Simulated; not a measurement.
Problem. Charge is removed step by step from the 6d up level of Np+, starting from [Rn] 5f4 6d(up 1, down 0) 7s1. Calculated with a radial shooting solver on a logarithmic mesh with Libxc functionals: scalar-relativistic Kohn-Sham, BLYP, spin-polarised, spherical densities, point nucleus; open shells are filled with parallel spins first (spin-orbit coupling, left out, can overturn this in heavy ions). At the starting occupation the eigenvalue is -8.258 eV. Estimate the energy to remove one whole electron from this level, the eigenvalue at the end, and how far E(n) bends from a straight line.

Solution. Delta-SCF 11.908 eV; final eigenvalue -15.729 eV; the deviation from the straight line is -0.934 eV at 0.5 electron removed, the largest on the grid computed. Slater's transition state (half an electron removed) gives 11.873 eV. Integrating minus the eigenvalue over the occupation (Janak's theorem) gives 11.913 eV. In this scalar-relativistic scheme the density is built from large components alone, so the theorem holds only approximately. The mean slope of the eigenvalue, de/dn, is 7.47 eV per electron.

Cost: 5 timed runs behind this took 0.38 to 0.39 s of wall time each (median 0.39 s), on one thread (processor not recorded).
